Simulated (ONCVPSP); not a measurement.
**What one change does to a pseudopotential (U (Z = 92), ONCV)**

```json
{"Element": "U", "Generator": "ONCVPSP 4.0.1", "Type": "optimised norm-conserving Vanderbilt (ONCV)", "Functional": "LDA (Perdew-Wang 92)", "Relativity": "scalar-relativistic", "Frozen core": "[Xe] 4f14 5d10", "Valence charge": "14", "Reference configuration": "5f3 6s2 6p6 6d1.5 7s1.5", "Partial waves": "6s+7s: rc 2.75 bohr, ncon 4, nbas 7, qcut 4.4 1/bohr, 3 projectors, debl 3.5 Ha; 6p: rc 2.70 bohr, ncon 4, nbas 8, qcut 4.5 1/bohr, 1 projector; 6d: rc 4.00 bohr, ncon 4, nbas 9, qcut 4.6 1/bohr, 2 projectors, debl 3.3 Ha; 5f: rc 1.55 bohr, ncon 4, nbas 8, qcut 10.4 1/bohr, local", "Local potential": "the f channel", "Core correction": "Teter function, fcfact 1.75, rcfact 1.3"}
```

Change: f: nproj 1; local potential polynomial inside 1.50 bohr (lpopt 5, dvloc0 3 Ha).

Cutoffs: the cutoffs (Ha) at which the residual kinetic energy of the hardest occupied pseudo-wave falls to 1 and 0.1 mHa per electron; they do not see the model core or the augmentation charge, which bear on the density cutoff. Errors are all-electron minus pseudo energies relative to the spin-unpolarised reference configuration.

**Question.** Predict the effect on cutoff, ghosts and configuration errors.

**Answer.** The potential gets neither clearly harder nor softer (43 Ha and 48 Ha → 43 Ha and 48 Ha); the bound ghost in p, s disappears; of the 4 tests that both files solve, the error grows in 0 and shrinks in 2 by more than 15 % and 0.3 meV (median size 4.9 → 4.8 meV); the range in which the s phases agree narrows (upper end at the end of the scan → 3.8). In the separable form a ghost depends on how the local part lies against the semilocal potential of the channel, so the choice of the local part can create or remove one.

| quantity | base | changed |
| --- | --- | --- |
| cutoff, loose | 43 Ha | 43 Ha |
| cutoff, tight | 48 Ha | 48 Ha |
| bound ghosts | s, p | none |
| GHOST(+) flags under 300 eV | d at 89.5 eV | s at 110.5 eV |
| error for 5f3 6s2 6p6 6d1 7s2, meV [ΔE -0.98 eV] | -1.2 | -0.7 |
| error for 5f3 6s2 6p6 6d1 7s1, meV [ΔE 5.94 eV] | -2.5 | -2.6 |
| error for 5f3 6s2 6p6 6d1 7s0, meV [ΔE 18.28 eV] | -7.3 | -7.1 |
| error for 5f3 6s2 6p5 6d1 7s2, meV [ΔE 26.78 eV] | -54 | -44 |
| s: phases at 2.79 bohr within 0.05 rad from the reference energy up to (Ha; the scan ends near 5) | to the end of the scan | 3.8 |
| p: phases at 2.74 bohr within 0.05 rad from the reference energy up to (Ha; the scan ends near 5) | 0.3 | -0.1 |
| d: phases at 4.07 bohr within 0.05 rad from the reference energy up to (Ha; the scan ends near 5) | 0.4 | 0.4 |
| f: phases at 1.57 bohr within 0.05 rad from the reference energy up to (Ha; the scan ends near 5) | 2.7 | 2.6 |
| rms error of d²Exc/dni dnj with the model core, mHa | 3.75 | 3.75 |

 A true bound ghost makes a file unfit for plane-wave use even where its test errors are small: the radial tests pick states by their node count and pass the ghost by.

The phases are scanned on a grid, which can step over a narrow ghost, so a range of agreement may be shorter than given.

Cost: of two timed runs behind this, the shorter needed 8 s of wall time and the longer 8.2 s, on one thread (processor not recorded).
